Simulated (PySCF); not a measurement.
# [Dy(NC)3]− at several levels of theory

Computed with PySCF 2.14.0 (density fitting, no spin-orbit coupling) at the geometry relaxed with PBE0:

```xyz
7
[Dy(NC)3]− (singlet in the valence; each metal's 4f electrons, 10 of them, lie in its core potential, out of spins and levels)
Dy    0.0000    0.0000    0.0000
N     2.4265    0.0000    0.0000
C     3.6063    0.0000    0.0000
N    -1.2132    2.1014    0.0000
C    -1.8032    3.1232    0.0000
N    -1.2132   -2.1014    0.0000
C    -1.8031   -3.1232    0.0000
```

```
level                                                 basis    state  HOMO (eV)  gap (eV)  charge on Dy1 (e)  population of f-type functions on Dy1 (polarisation alone where 4f lies in the core)  dipole about the centre of mass (D)  largest force component (eV/Å)
 PBE0     Dy lcecp-0-SVP with ECP56, N def2-SVP, C def2-SVP  singlet          –         –               0.86                                                                                  0.02                                 0.00                            0.00
M06-L                                              the same  singlet          –         –               0.98                                                                                  0.02                                 0.00                            0.47
 PBE0  Dy lcecp-0-TZVP with ECP56, N def2-TZVP, C def2-TZVP  singlet          –         –               1.32                                                                                  0.02                                 0.00                            0.98
```

In the lcecp rows the 4f levels are missing from HOMO and gap, and the state counts the valence alone.

Charges are Mulliken's, which hang on the basis. The relaxation used the grid (50, 194), these runs (75, 302) or, all-electron (x2c bases, spin-free X2C Hamiltonian), (99, 590).

What does wB97X with Dy lcecp-0-SVP with ECP56, N def2-SVP, C def2-SVP give here?

state singlet, charge on Dy1 (e) 0.87, population of f-type functions on Dy1 (polarisation alone where 4f lies in the core) 0.02, dipole about the centre of mass (D) 0.00, largest force component (eV/Å) 0.25. Time: 9.2 s on 2 threads of Arm Neoverse V1 (shared host), from an already converged density.

An lcecp potential fixes the number of 4f electrons, so in runs with it no electron can move into or out of that shell; real Dy(II) is rare or takes another configuration.
